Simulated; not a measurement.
Removal energies from the protactinium ion Pa12+, [Xe] 4f14 5d10 6s1, by Delta-SCF beside the eigenvalue of the level emptied. Calculated with a radial shooting solver on a logarithmic mesh with Libxc functionals: Dirac Kohn-Sham, PBE, spin-unpolarised, spherical densities, finite nucleus; Fermi nuclear charge, rms radius of each element as measured or else 0.836 A^(1/3) + 0.57 fm. Sub-shells are occupied by j as written (lower j first in brackets).

removed from                             final configuration  Delta-SCF (eV)  -eigenvalue (eV)
6s1/2                                         [Xe] 4f14 5d10          207.65            199.24
5d5/2                       [Xe] 4f14 5d(3/2: 4, 5/2: 5) 6s1          272.72            260.44
5d3/2                       [Xe] 4f14 5d(3/2: 3, 5/2: 6) 6s1          281.00            268.45
5p3/2         [Kr] 4d10 4f14 5s2 5p(1/2: 2, 3/2: 3) 5d10 6s1          370.68            357.16

Time and hardware: 5 timed runs behind this took 0.16 to 0.18 s of wall time each (median 0.17 s), on one thread (processor not recorded).
